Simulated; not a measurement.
A set of 12 reactions (redistribution), with CCSD(T)/CBS values in kJ/mol:

| reaction | ΔE |
| --- | --- |
| `C[Si](C)([SiH3])Cl` + `CCBNC` → `C[Si](C)(C)Cl` + `CCBN[SiH3]` | -120.8 |
| `C[SiH](Cl)[SnH3]` + `F[CH]1[O][GeH2]1` → `[SnH3][CH]1[O][GeH2]1` + `C[SiH](F)Cl` | -168.0 |
| `CB/N=[CH]\[GaH2]` + `F[SiH2][SiH2]Cl` → `CB[SiH2]Cl` + `F[SiH2]/N=[CH]/[GaH2]` | 20.3 |
| `NC[SiH2][SiH2]Cl` + `F[SiH](F)[S][GeH3]` → `NC[SiH2][GeH3]` + `F[SiH](F)S[SiH2]Cl` | -30.7 |
| `F[SiH2]S[SiH2]Cl` + `C[SiH2]C#N` → `N#C[SiH2]Cl` + `C[SiH2]S[SiH2]F` | 10.2 |
| `[F][Sn][Cl]` + `CC1=CC(C)=[O+][Ti-]([OH])([OH])([OH])[O]1` → `CC1=CC(C)=[O+][Sn-]([Cl])[O]1` + `[OH][Ti]([OH])([OH])[F]` | -53.1 |
| `C[O][Ga]([OH])[CH2][SiH3]` + `BCO` → `C[O][Ga]([OH])[OH]` + `BCC[SiH3]` | -87.3 |
| `[GeH3][SiH2][GeH2][GeH3]` + `C[S][GeH2][SiH3]` → `[SiH3][GeH2][GeH2][SiH2][GeH3]` + `C[S][GeH3]` | -6.0 |
| `[SiH3]BOCS` + `FBBCl` → `FBB[SiH3]` + `SCOBCl` | -10.0 |
| `BNCO` + `CO[Si]C` → `CBNCO` + `C[Si]O` | -100.2 |
| `[GeH3][SiH]1CO1` + `[Se]=C[TeH]` → `[TeH][SiH]1CO1` + `[GeH3][CH]=[Se]` | -46.1 |
| `C[Si](C)([SiH3])Cl` + `O[SiH](Cl)[GeH3]` → `O[SiH]([SiH3])[GeH3]` + `C[Si](C)(Cl)Cl` | -1.4 |

Isolated molecules relaxed with PBE0-D4/def2-TZVP; ΔE leaves out vibrations. CCSD(T)/CBS is the MP2 limit (def2-TZVPP, def2-QZVPP) plus CCSD(T) − MP2 in def2-TZVPP, frozen cores. This one scheme is used for every species. Double bonds are as drawn, so ΔE can hold a change between cis and trans. Functionals use def2-TZVPP. B3LYP here is the variant with VWN-RPA as its local correlation; programs differ in this. Elements past krypton have def2 core potentials. For Ga, Ge, Se, Sn, Te, Ti outer-core shells are correlated without core-valence functions, which leaves a few kJ/mol of doubt a bond. Scalar relativity is left out up to krypton. Each species was taken in one conformer, which may not be the lowest. Close contacts that the SMILES don't draw, and that count in the energies: H···Ga 2.00 Å in `CB/N=[CH]\[GaH2]`; Ga···N 2.25 Å in `F[SiH2]/N=[CH]/[GaH2]`.

Problem. Give the mean, mean absolute and largest difference (level minus CCSD(T)/CBS, kJ/mol) for: PBE-D4, r2SCAN-D4, PBE0-D4, B3LYP-D4, B2PLYP, PBE, r2SCAN, B3LYP, HF/def2-TZVPP, MP2/def2-TZVPP, SCS-MP2/def2-TZVPP, HF/def2-QZVPP, MP2/def2-QZVPP, HF/CBS(def2). (An estimate is asked.)

Solution. Computed: 
```csv
level,mean,mean absolute,largest
PBE-D4,9.9,11.4,40.9
r2SCAN-D4,3.7,6.0,22.0
PBE0-D4,5.9,8.2,31.5
B3LYP-D4,4.4,5.9,21.4
B2PLYP,1.4,3.1,7.9
PBE,10.1,11.5,40.9
r2SCAN,3.7,6.1,21.9
B3LYP,4.8,5.9,21.4
HF/def2-TZVPP,-3.9,8.7,-30.1
MP2/def2-TZVPP,-3.8,3.8,-10.4
SCS-MP2/def2-TZVPP,-2.7,4.1,-8.3
HF/def2-QZVPP,-4.2,9.0,-32.3
MP2/def2-QZVPP,-4.3,4.3,-13.0
HF/CBS(def2),-4.3,9.1,-32.7
```

The largest T1 diagnostic in the set is 0.023, for `[OH][Ti]([OH])([OH])[F]` (customary mark 0.02).

CCSD(T)/CBS is a level of theory with its own doubt, and the functionals carry their triple-zeta basis error, so these figures describe this set and don't rank the functionals.

Wall times of runs on species here (3 to 21 atoms): PBE-D4/def2-TZVPP single point (47 runs), 0.7 to 8 s each on 2 to 5 threads, plus one NVIDIA H100 GPU for 6 of the runs; r2SCAN-D4/def2-TZVPP single point (47 runs), 1.2 to 9 s each on 2 to 5 threads, plus one NVIDIA H100 GPU for 6 of the runs; B3LYP-D4/def2-TZVPP single point (47 runs), 1 to 11 s each on 2 to 5 threads, plus one NVIDIA H100 GPU for 6 of the runs; MP2/def2-QZVPP single point (45 runs), 3.5 to 41 s each on 2 to 5 threads, plus one NVIDIA H100 GPU for 8 of the runs; PBE0-D4/def2-TZVP relaxation (47 runs), 7.5 s to 2.3 min each on 2 to 5 threads, plus one NVIDIA H100 GPU for 8 of the runs; PBE0-D4/def2-TZVP vibrational analysis (25 runs), 21 s to 5.2 min each on 2 to 4 threads, plus one NVIDIA H100 GPU for 2 of the runs. They ran on various AMD EPYC, Arm Neoverse and Intel Xeon processors (where recorded). Some hosts and some GPUs were shared, and the program was a development build.
